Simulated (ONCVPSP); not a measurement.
nobelium: ONCV pseudisation with PBEsol, scalar-relativistic reference atom.

```json
{
 "Element": "nobelium",
 "Generator": "ONCVPSP 4.0.1",
 "Type": "optimised norm-conserving Vanderbilt (ONCV)",
 "Functional": "PBEsol",
 "Relativity": "scalar-relativistic",
 "Frozen core": "[Xe] 4f14 5d10 6s2",
 "Valence charge": "22",
 "Reference configuration": "5f13 6p6 6d1 7s2",
 "Partial waves": "7s: rc 2.70 bohr, ncon 4, nbas 7, qcut 2.1 1/bohr, 2 projectors, debl 1.6 Ha; 6p: rc 1.90 bohr, ncon 4, nbas 8, qcut 5.8 1/bohr, 2 projectors, debl 0.8 Ha; 6d: rc 4.00 bohr, ncon 3, nbas 8, qcut 3.1 1/bohr, 2 projectors, debl 1.6 Ha; 5f: rc 1.15 bohr, ncon 5, nbas 10, qcut 17.8 1/bohr, 1 projector",
 "Local potential": "polynomial inside 0.75 bohr (lpopt 5, dvloc0 1 Ha)",
 "Core correction": "Teter function, fcfact 2, rcfact 1.6"
}
```

In the p channel the program set the typed energies aside and used -1.076, 0.250 Ha.

What the tests gave:

```
Cutoffs needed             : 96 Ha and 111 Ha (the cutoffs (Ha) at which the residual kinetic energy of the hardest occupied pseudo-wave falls to 1 and 0.1 mHa per electron)
Ghost test                 : ghosts flagged at negative energy: s at -877.9 eV, s at -232.9 eV, p at -412.4 eV, d at -223.6 eV; GHOST(+) flagged for s at 57.5 eV, d at 147.9 eV; a true bound ghost makes a file unfit for plane-wave use
Configuration tests        : 1 of 4 tests not solved or not reliable
rms error of d²Exc/dni dnj : 3.89 mHa without and 1.87 mHa with the model core
```

Generation and tests took about 7.9 s on one core of a shared server CPU.
